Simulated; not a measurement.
Trial structure: SbH3, start shape: T-shaped.

```xyz
4

Sb    -0.4203     0.0000     0.0000
H     -0.4203     0.0000     1.6811
H     -0.4203     0.0000    -1.6811
H      1.2608     0.0000     0.0000
```
Charge 0, spin multiplicity 1.

Q: Where does a relaxation with frozen-core CCSD(T)/def2-TZVP with def2 ECPs, restricted take it?

A: After 5 energy evaluations the energy has fallen by 1.20 eV and the intended bonds are there, in a shape that is trigonal planar. The end point (D3h): first-order saddle, 1135i cm⁻¹. The lowest imaginary mode moves mainly H2, H3, H4.
Pushed off the saddle, the structure relaxes by a further 1.96 eV and now the bonds are those of the previous point, in a shape that is pyramidal, angles summing to 275° (now against before: H–Sb 1.70 against 1.64 Å; sorted bond angles differing by up to 28°). The end point (C3v): minimum.

Final distances Sb1–H2 1.700 Å, Sb1–H3 1.700 Å, Sb1–H4 1.700 Å; angles at Sb1 92, 92, 92°.

Frozen orbitals beyond the core potentials: 4. Bonds are judged by distance (1.2 times the sum of covalent radii, 1.32 for bridging hydrogen, 1.5 where pieces are held stiffly; atoms across a flat four-ring of two O, N, S or halogen bridges, and doubly bridged s-block atoms, are not joined).
